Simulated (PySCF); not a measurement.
2-chlorosilylethanol (C2H7ClOSi), SMILES OCC[SiH2]Cl.

Coordinates come from a B3LYP-D3(BJ)/def2-SVP optimisation. One conformer was computed; it need not be the lowest.

Two levels are set side by side: TDDFT-PBE/def2-SVPD (PySCF) and TDDFT-M06-2X/def2-SVPD (PySCF). Vertical, same geometry. The lowest singlet is HOMO→LUMO 100 % with PBE and HOMO→LUMO 64 %, HOMO−2→LUMO 16 % with the other functional; states are paired by order. Differences are taken from unrounded values.

```csv
quantity,TDDFT-M06-2X
lowest singlet excitation (eV),7.17
lowest triplet excitation (TDA) (eV),6.91
```

**Question.** What does TDDFT-PBE give, and how far is it from TDDFT-M06-2X? (Estimate from the structure and the level; the computed values follow.)

**Answer.** 
| quantity | TDDFT-PBE | TDDFT-PBE minus TDDFT-M06-2X |
|---|---|---|
| lowest singlet excitation (eV) | 6.00 | -1.17 |
| lowest triplet excitation (TDA) (eV) | 5.78 | -1.14 |

A lower first singlet is the usual sign of a functional without exact exchange. Differences between two approximate levels are no errors against the true value.

Rough cost on one machine, each run with all the roots and properties that it gave: TDDFT-M06-2X against TDDFT-PBE about 20 times.
